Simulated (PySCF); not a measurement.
## How methods differ on the excitation energy of Po²⁺

Po²⁺ [Xe] 4f14 5d10 6s2 6p2 (3P) → Po²⁺ [Xe] 4f14 5d10 6s1 6p3 (5S), as a difference of total energies. All numbers are calculated (PySCF 2.14, the spin-free X2C one-electron Hamiltonian (Gaussian nucleus), in x2c-TZVPPall (11s7p6d3f, 83 functions)). Correlated levels: valence: [Xe] 4f14 5d10 frozen; valence and next inner shell: [Kr] 4d10 4f14 frozen. The calculations carry no spin-orbit coupling.

```tsv
method	excitation energy (eV)
UHF	7.888
LDA	10.786
PBE	10.463
PBE0	9.963
r2SCAN	9.740
wB97M-V	9.902
revPBE	10.320
r2SCANh	9.629
ROHF	7.952
MP2 (valence)	8.550
SCS-MP2 (valence)	8.846
MP2 (valence and next inner shell)	9.664
SCS-MP2 (valence and next inner shell)	9.777
```

Question: How much does correlation contribute at MP2 (valence and next inner shell)?

Answer: 9.664 − (7.888) = 1.776 eV, measured against UHF.

Spin-orbit coupling is strong in these open shells (close to jj coupling). The scalar numbers leave it out and a first-order estimate fails, so it can dominate the gap to the real levels.
